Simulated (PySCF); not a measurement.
AtN: everyday levels beside a composite calculation

PySCF; the state is a triplet (π ↑↑). The composite is CCSD(T) extrapolated to the basis-set limit from two correlation-consistent sets, with core-valence (CV) and scalar-relativistic (SR) terms as its label shows; it has no spin–orbit coupling and nothing beyond (T). Here it is CCSD(T)/CBS(TQ)+CV. It gives Re = 2.077 Å, ωe = 557 cm⁻¹ and De = 1.65 eV to At + N.

```csv
level,basis,relativity,Re (Å),ωe (cm⁻¹),De (eV)
ROHF,x2c-TZVPPall,spin-free X2C,2.115,586,-0.53
ROHF-MP2,cc-pVDZ-PP/cc-pVDZ,scalar-relativistic core potentials,2.151,523,0.73
ROHF-MP2,def2-SVPD,scalar-relativistic core potentials,2.139,535,0.95
ROHF-SCS-MP2,cc-pVDZ-PP/cc-pVDZ,scalar-relativistic core potentials,2.167,507,0.72
ROHF-CCSD,x2c-TZVPPall,spin-free X2C,2.087,556,1.24
r²SCAN,def2-SVPD,scalar-relativistic core potentials,2.115,559,1.79
PBE0,cc-pVTZ-PP/cc-pVTZ,scalar-relativistic core potentials,2.073,586,1.81
r²SCAN0,def2-SVPD,scalar-relativistic core potentials,2.114,552,1.37
MN15,def2-SVP,scalar-relativistic core potentials,2.122,522,1.40
ωB97X,cc-pVDZ-PP/cc-pVDZ,scalar-relativistic core potentials,2.121,536,1.38
```

Q: Give the difference of each row from the composite.

A: 

```
       level               basis  ΔRe (pm)  Δωe (%)  ΔDe (eV)
        ROHF        x2c-TZVPPall      +3.8     +5.2     -2.18
    ROHF-MP2  cc-pVDZ-PP/cc-pVDZ      +7.4     -6.1     -0.92
    ROHF-MP2           def2-SVPD      +6.2     -3.9     -0.70
ROHF-SCS-MP2  cc-pVDZ-PP/cc-pVDZ      +9.0     -9.0     -0.93
   ROHF-CCSD        x2c-TZVPPall      +1.0     -0.2     -0.41
      r²SCAN           def2-SVPD      +3.8     +0.4     +0.14
        PBE0  cc-pVTZ-PP/cc-pVTZ      -0.4     +5.2     +0.16
     r²SCAN0           def2-SVPD      +3.7     -0.9     -0.28
        MN15            def2-SVP      +4.5     -6.3     -0.25
       ωB97X  cc-pVDZ-PP/cc-pVDZ      +4.4     -3.8     -0.27
```

Q: Which rows come closest in De?

A: r²SCAN in def2-SVPD (+0.14 eV), counted from the composite.

Correlated steps freeze the inner cores (5 to 35 orbitals); shallow outer-core shells are correlated. Correlated levels converge slowly with the basis: in double zeta they bind strong bonds too weakly, by up to about 1 eV, and carry superposition errors of some tenths. These are scalar-relativistic numbers at best; spin–orbit coupling would shift them, the dissociation energy most. The CCSD T1 diagnostic is raised in AtN, a sign that a single reference may not be enough there. A negative De means that the minimum lies above the separated atoms at that level. The state was picked by a PBE0 search and need not be the measured ground state.
